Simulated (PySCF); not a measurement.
Order these species by their calculated properties.

Species are written as SMILES; each is one conformer at its optimised geometry, gas phase, non-relativistic unless stated; the electronic structure was computed with PySCF and density fitting.

Dipoles, sizes and rotational constants follow the conformer. The torsions of the flexible species, by atom-mapped SMILES:
- `[Cl:1][CH2:2][SiH2:3][c:4]1[n:5][cH:6][cH:7][cH:8][n:9]1`: Cl1–C2–Si3–C4 180°, C2–Si3–C4–N5 0°
- `[CH2:1]=[CH:2][Si:3]1([OH:4])[S:5][CH:6]=[CH:7][S:8]1`: C1–C2–Si3–O4 0°, H–O4–Si3–C2 180°
- `[Cl:1][CH2:2][SiH2:3][c:4]1[cH:5][cH:6][n:7][cH:8][n:9]1`: Cl1–C2–Si3–C4 180°, C2–Si3–C4–C5 180°
- `[CH2:1]=[CH:2]/[CH:3]=[CH:4]/[O:5][SiH2:6][CH3:7]`: C1–C2–C3–C4 180°, C3–C4–O5–Si6 180°, C4–O5–Si6–C7 180°
- `[CH2:1]=[CH:2][O:3][SiH2:4][C:5](=[CH2:6])[CH3:7]`: C1–C2–O3–Si4 -171°, C2–O3–Si4–C5 -171°, O3–Si4–C5–C6 -149°
- `[CH3:1][S:2](=[O:3])(=[O:4])[c:5]1[cH:6][n:7][s:8][cH:9]1`: C1–S2–C5–C6 79°

The conformers of `CO[C@@H]1C=CC[SiH2]1` and `C=C1CO[SiH2][C@H]1C` aren't listed.

Problem. Rank by HOMO energy, lowest first (wB97X-D/def2-SVPD at GFN2-xTB geometries).
A. `C=C1CO[SiH2][C@H]1C`
B. `c1ccnc([SiH2]CCl)n1`
C. `C=C[Si]1(O)SC=CS1`
D. `ClC[SiH2]c1ccncn1`
E. `CO[C@@H]1C=CC[SiH2]1`

Solution. B (-9.50 eV), D (-9.32 eV), A (-9.06 eV), E (-8.70 eV), C (-7.94 eV).

Problem. Rank by static isotropic polarisability, lowest first (wB97X-D/def2-SVPD at GFN2-xTB geometries).
A. `C=C1CO[SiH2][C@H]1C`
B. `ClC[SiH2]c1ccncn1`
C. `C=C[Si]1(O)SC=CS1`
D. `O([SiH2]C)/C=C/C=C`
E. `CO[C@@H]1C=CC[SiH2]1`

Solution. A (84.5 au), E (87.5 au), D (100.5 au), B (108.4 au), C (111.3 au).

Problem. Give the two extremes of that set as polarisability volumes in Å³.

Solution. `C=C1CO[SiH2][C@H]1C`: 12.52 Å³; `C=C[Si]1(O)SC=CS1`: 16.50 Å³.

Problem. Rank by dipole moment, lowest first (wB97X-D/def2-SVPD at GFN2-xTB geometries).
A. `C=C[Si]1(O)SC=CS1`
B. `C=C/C=C/O[SiH2]C`
C. `ClC[SiH2]c1ccncn1`
D. `ClC[SiH2]c1ncccn1`

Solution. A (0.28 D), B (1.43 D), C (2.20 D), D (4.71 D).

Problem. By how much do the two ends of that ranking differ?

Solution. By 4.43 D, between `ClC[SiH2]c1ncccn1` and `C=C[Si]1(O)SC=CS1`.

Problem. Rank by lowest singlet excitation, highest first (TDDFT wB97X-D/def2-SVPD at GFN2-xTB geometries).
A. `C1(=C)[C@@H]([SiH2]OC1)C`
B. `ClC[SiH2]c1ccncn1`
C. `ClC[SiH2]c1ncccn1`
D. `C=C[Si]1(O)SC=CS1`

Solution. A (6.64 eV), D (4.72 eV), C (4.46 eV), B (4.20 eV).

Problem. Rank by smallest rotational constant, lowest first (GFN2-xTB).
A. `ClC[SiH2]c1ccncn1`
B. `C=C[Si]1(O)SC=CS1`
C. `C=CO[SiH2]C(=C)C`
D. `CS(=O)(=O)C1=CSN=C1`

Solution. A (0.444 GHz), D (0.711 GHz), B (0.835 GHz), C (0.953 GHz).

Problem. By how much do the two ends of that ranking differ?

Solution. By 0.509 GHz, between `C=CO[SiH2]C(=C)C` and `ClC[SiH2]c1ccncn1`.

Problem. Rank by HOMO–LUMO gap, highest first (wB97X-D/def2-SVPD at GFN2-xTB geometries).
A. `ClC[SiH2]C1=NC=CC=N1`
B. `C=C[Si]1(O)SC=CS1`
C. `ClC[SiH2]c1ccncn1`
D. `C=C/C=C/O[SiH2]C`

Solution. A (9.73 eV), C (9.34 eV), D (9.15 eV), B (8.81 eV).

Timing: 8 timed runs behind this (inputs of 14 to 17 atoms) took 46 s to 2.4 min of wall time each (median 94 s), on one thread of various Arm Neoverse processors. The hosts were shared with other jobs, which can slow a run.
